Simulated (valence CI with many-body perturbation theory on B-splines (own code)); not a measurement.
# Questions on Rn14+

Calculated by configuration interaction combined with many-body perturbation theory (CI+MBPT): four valence electrons over a frozen Dirac-Fock core [Xe] 4f14, a basis of 7 s, 7 p, 8 d, 6 f, 4 g, 1 h functions for each j, with the one-electron correlation potential Σ1 (screened to all orders), the two-electron term Σ2, the three-electron term Σ3, Breit, model QED; selected single and double excitations, second order for the rest, scaled by the run's own slope (own B-spline code, finite nucleus).

No measured spectrum was set against this ion. As an estimate, terms of the open shell hold to 2 to 4 % of their energy, and close levels can change places. Only levels of the ground parity were solved; by the run's estimate the other parity begins above the list, which can be wrong where configurations are misplaced.

Levels are named by their leading jj configuration (3d3/2^4 stands for four electrons in 3d with j = 3/2), which in mixed levels can hold well under half, so a name can repeat and another be missing.

Rates and lifetimes use the calculated energies. Strong lines usually hold to 10 to 20 %, long lifetimes can be off by a factor of two.

**Question.** What is the ground level?

**Answer.** (5d3/2^4) J=0, composition 54 % 5d4 3P + 36 % 5d4 5D + 10 % 5d4 1S.

**Question.** What is the ionisation energy?

**Answer.** 294.4 eV; NIST lists 293 ± 3 eV (theoretical).

**Question.** How well does LS coupling describe the low levels?

**Answer.** Among the lowest 20 levels the leading LS term, summed over configurations, holds 49 % on average. For single configurations the figures are 49 % in LS and 86 % in jj coupling. Terms mix most in the J = 4 level at 51681 cm⁻¹, where the leading one holds 30 %.

Timing: the calculation behind this took 77 s of wall time on one thread of Arm Neoverse V2. The host was shared with other jobs, which can slow a run.
